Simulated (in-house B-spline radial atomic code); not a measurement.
Orbital energies and mean radii along the 44-electron series, configuration [Kr] 4d8. The effective charge is n√(-2ε), a non-relativistic measure. Computed with an all-electron radial atomic-structure program (B-spline basis): Dirac-Hartree-Fock, average of the configuration, finite nuclei.

For ions that NIST doesn't list, the configuration is carried over from the isoelectronic series.

```
  ion    Z  energy of 3d3/2 (Eh)  mean radius of 3d3/2 (bohr)  energy of 4d5/2 (Eh)  mean radius of 4d5/2 (bohr)  energy of 4d3/2 (Eh)  mean radius of 4d3/2 (bohr)  energy of 3p3/2 (Eh)  mean radius of 3p3/2 (bohr)  effective charge of 3d3/2
Rf60+  104               -318.57                      0.11345               -148.22                      0.26735               -152.16                       0.2592               -343.37                      0.13238                     75.725
Db61+  105               -327.43                      0.11202               -152.64                      0.26383               -156.78                      0.25562               -352.58                      0.13079                     76.771
Sg62+  106               -336.42                      0.11062               -157.13                      0.26039               -161.47                      0.25213               -361.92                      0.12923                     77.817
Bh63+  107               -345.53                      0.10926               -161.69                      0.25705               -166.24                      0.24873               -371.39                       0.1277                     78.864
Hs64+  108               -354.78                      0.10792                -166.3                      0.25378               -171.08                      0.24541                  -381                       0.1262                     79.912
Mt65+  109               -364.15                       0.1066               -170.99                       0.2506               -175.99                      0.24217               -390.74                      0.12474                     80.961
Ds66+  110               -373.66                      0.10532               -175.74                      0.24749               -180.97                        0.239                -400.6                       0.1233                     82.011
Rg67+  111                -383.3                      0.10406               -180.55                      0.24446               -186.03                      0.23591                -410.6                      0.12189                     83.062
Cn68+  112               -393.06                      0.10282               -185.42                      0.24149               -191.16                      0.23289               -420.74                      0.12051                     84.114
Fl70+  114               -412.99                      0.10043               -195.37                      0.23578               -201.63                      0.22705               -441.41                      0.11783                      86.22
Mc71+  115               -423.16                     0.099262               -200.44                      0.23301               -206.98                      0.22423               -451.95                      0.11652                     87.274
Lv72+  116               -433.45                      0.09812               -205.57                      0.23032               -212.41                      0.22147               -462.62                      0.11524                      88.33
Ts73+  117               -443.88                        0.097               -210.77                      0.22768               -217.91                      0.21877               -473.42                      0.11399                     89.386
Og74+  118               -454.44                     0.095901               -216.04                      0.22509               -223.48                      0.21613               -484.36                      0.11275                     90.443
```

**Question.** How does the screening of 3d3/2 change?

**Answer.** Z less the effective charge goes from 28.28 at Z = 104 to 27.56 at Z = 118.

Run times: 14 timed runs behind this took 0.44 to 0.74 s of wall time each (median 0.69 s), on one thread (processor not recorded).
